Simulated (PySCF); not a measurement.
Compound: C5H7GaS.
SMILES with atom numbers: `[CH3:1][c:2]1[cH:3][s:4][c:5]([GaH2:6])[cH:7]1` (hydrogens: H8, H9, H10 on C1; H11 on C3; H12, H13 on Ga6; H14 on C7)

Structure used (GFN2-xTB), in Å, numbered top down from 1:
```
atom  x, y, z in Å
C1    -2.2650    0.8044    0.3259
C2    -1.0345    0.0370   -0.0307
C3    -1.0223   -1.1548   -0.6880
S4     0.5662   -1.7588   -0.9411
C5     1.2668   -0.3773   -0.1440
Ga6    3.2373   -0.2662    0.0148
C7     0.2795    0.4725    0.2761
H8    -2.3170    0.9546    1.4034
H9    -3.1565    0.2733    0.0027
H10   -2.2472    1.7840   -0.1503
H11   -1.8615   -1.7207   -1.0427
H12    3.9161    0.9554    0.7345
H13    4.1440   -1.3992   -0.5798
H14    0.4935    1.3953    0.7969
```

Jobs on this species (14 atoms, 84 electrons) with PySCF (density fitting). Hardware of each: one thread, Arm Neoverse V2 (aarch64) (shared host). The host was shared with other jobs, so the times are rough. Peak memory is the resident size of the whole Python process, interpreter and libraries included.

| level and settings | work | basis functions | SCF cycles | wall time | peak memory |
| --- | --- | --- | --- | --- | --- |
| PBE0/pcSseg-1 | shieldings, ring-centre shieldings, charges and field gradients, density and orbital grids written | 185 | ? | ? | ? |
| revPBE/pcseg-1, grid level 4, start guess vsap | shieldings, ring-centre shieldings, charges and field gradients | 150 | ? | ? | ? |
| LDA/def2-SVP | shieldings, ring-centre shieldings | 155 | 15 | 18 s | 0.68 GiB |
| BP86/pcSseg-1, IEF-PCM cyclohexane, grid level 1, fitting basis def2-qzvpp-jkfit | shieldings, ring-centre shieldings, charges and field gradients | 185 | 13 | 14 s | 0.85 GiB |
| PBE0/pcseg-1 | 12 singlets by full TDDFT, polarisability | 150 | 12 | 18 s | 0.77 GiB |
| KT3/pcSseg-1, level shift 0.2 Eh | 25 singlets by TDA, 5 Tamm–Dancoff triplets, polarisability | 185 | 12 | 30 s | 0.73 GiB |
| PBE0/pcSseg-1, start guess sap | shieldings, ring-centre shieldings, charges and field gradients | 185 | 17 | 26 s | 0.88 GiB |
| PBE0/def2-SVPD | 6 singlets by full TDDFT, 2 Tamm–Dancoff triplets, polarisability, density and orbital grids written | 221 | 12 | 35 s | 0.89 GiB |
| PBE0/ANO-RCC-VDZP | shieldings, ring-centre shieldings, charges and field gradients, density and orbital grids written | 150 | 12 | 43 s | 0.77 GiB |

Fill in the missing figures.

- PBE0/pcSseg-1; shieldings, ring-centre shieldings, charges and field gradients, density and orbital grids written: 27 s, 0.84 GiB, 12 SCF cycles
- revPBE/pcseg-1, grid level 4, start guess vsap; shieldings, ring-centre shieldings, charges and field gradients: 51 s, 0.66 GiB, 17 SCF cycles

What do all jobs in the table cost together?

About 4.4 min; the longest takes about 19 % of that, and about 3.6 times as long as the shortest.
